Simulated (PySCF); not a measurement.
Predicted microwave data (PBE0-D3(BJ)/def2-SVP geometry optimisation, gas phase (PySCF 2.14.0)) for one isomer of C2H6O2Si:

| Property | Result |
| --- | --- |
| Rotational constants | A = 6774, B = 3302, C = 2315 MHz |
| Dipole components | \|μa\| = 1.07 D, \|μb\| = 1.66 D, \|μc\| = 0.00 D |
| Inertial defect | -9.38 u·Å² |
| κ | -0.56 |

Task: Which structure is it? (One computed conformer of each.)
A. `[OH:1][Si@H:2]1[CH2:3][CH2:4][O:5]1` with H–O1–Si2–C3 -50°
B. `[CH3:1][O:2][SiH2:3][CH:4]=[O:5]` with C1–O2–Si3–C4 178°, O2–Si3–C4–O5 -178°
C. `[O:1]=[CH:2][CH2:3][O:4][SiH3:5]` with O1–C2–C3–O4 180°, C2–C3–O4–Si5 -178°
D. `[O:1]=[C:2]([OH:3])[CH2:4][SiH3:5]` with O1–C2–O3–H 0°, O1–C2–C4–Si5 -91°
E. `[O:1]=[CH:2][O:3][CH2:4][SiH3:5]` with O1–C2–O3–C4 0°, C2–O3–C4–Si5 -1°

Result: E. It is O=COC[SiH3], an asymmetric top, point group Cs. The candidates at the same level (rigid rotor, commonest isotopes):

```
       SMILES  A (MHz)  B (MHz)  C (MHz)  μa (D)  μb (D)  μc (D)  Δ (u·Å²)  point group                        rotor
 O[Si@H]1CCO1     8109     3370     2879    0.87    1.62    1.27    -36.79           C1               asymmetric top
  O=COC[SiH3]     6774     3302     2315    1.07    1.66    0.00     -9.38           Cs               asymmetric top
O=C(O)C[SiH3]     7642     2304     2068    0.53    1.38    0.54    -41.14           C1  near-prolate asymmetric top
  O=CCO[SiH3]    25919     1482     1439    2.34    0.37    0.01     -9.16            –                            –
  CO[SiH2]C=O    17219     1754     1640    2.96    0.02    0.02     -9.26      near Cs  near-prolate asymmetric top
```

`O=CCO[SiH3]` has A 283 % too high; `O[Si@H]1CCO1` has C 24 % too high; `CO[SiH2]C=O` has A 154 % too high; `O=C(O)C[SiH3]` has B 30 % too low. In the right answer the mirror of this Cs structure is the ab plane, so μc vanishes by symmetry. No structure here is proved a minimum.

Run times: 5 timed runs behind this (PBE0-D3(BJ)/def2-SVP geometry optimisation; inputs of 11 atoms) needed 22 to 38 s of wall time each (median 26 s), on one thread of Arm Neoverse V1 or Arm Neoverse V2 (where recorded). Some hosts were shared with other jobs, which can slow a run.
